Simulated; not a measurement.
All-electron atom: neutral samarium in [Xe] 4f5 6s2 6p1 (not the ground configuration).

All-electron calculation, Dirac Kohn-Sham, PBE, spin-unpolarised, spherical densities, finite nucleus; open shells are shared between the two j in proportion to 2j + 1; Fermi nuclear charge, rms radius 5.0819 fm. Program: a radial shooting solver on a logarithmic mesh with Libxc functionals.

Energy parts (Ry):
| part | energy |
|---|---|
| total | -20867.2765 |
| kinetic | 22623.8776 |
| electron-nucleus | -51087.8477 |
| Hartree | 8068.4821 |
| exchange-correlation | -471.7885 |

Orbitals (lengths in bohr, moments of r in powers of bohr; <r^-3> diverges for s and p1/2; r(max) is where P^2 peaks):
orbital      occ.  eigenvalue (Ry)   r(max)  <r^-3>   <1/r>  small-component weight
1s1/2           2        -3427.641  0.01449       -   68.81                5.31e-02
2s1/2           2        -560.4722  0.08231       -   16.35                1.17e-02
2p1/2           2        -531.3051  0.06237       -   16.33                1.17e-02
2p3/2           4        -487.0012  0.06800    8887   14.56                1.09e-02
3s1/2           2        -123.4227   0.2339       -   5.944                3.66e-03
3p1/2           2        -110.8659   0.2209       -   5.859                3.60e-03
3p3/2           4        -101.8962   0.2329    1855   5.412                3.38e-03
3d3/2           4        -80.11040   0.1858   309.4   5.285                3.25e-03
3d5/2           6        -78.16282   0.1891   277.2   5.173                3.19e-03
4s1/2           2        -25.12186   0.5395       -   2.480                1.15e-03
4p1/2           2        -20.30216   0.5452       -   2.375                1.08e-03
4p3/2           4        -18.32438   0.5707   410.2   2.225                1.00e-03
4d3/2           4        -10.38643   0.5819   57.72   2.007                8.46e-04
4d5/2           6        -10.03147   0.5902   51.09   1.970                8.25e-04
5s1/2           2         -3.66123    1.248       -  0.9635                2.52e-04
5p1/2           2         -2.32881    1.358       -  0.8539                2.02e-04
5p3/2           4         -2.04648    1.429   57.92  0.8014                1.83e-04
4f5/2     2.14286         -0.84238   0.6027   6.874   1.439                4.74e-04
4f7/2     2.85714         -0.79850   0.6074   6.648   1.424                4.66e-04
6s1/2           2         -0.38840    3.364       -  0.3263                3.30e-05
6p1/2    0.333333         -0.17621    4.165       -  0.2536                1.96e-05
6p3/2    0.666667         -0.15467    4.389   4.429  0.2395                1.77e-05

The highest occupied level is 6p3/2 at -2.104 eV. The density falls to 0.001 e/bohr^3 at r = 5.59 bohr. Summed over all electrons, <r^2> = 100.6 bohr^2, which gives a Langevin (diamagnetic) susceptibility term of -79.7 x 10^-6 cm^3/mol. The electron density at the nucleus is 5.332e+05 e/bohr^3.

Timing: the calculation behind this needed 0.12 s (wall time) on one thread (processor not recorded).
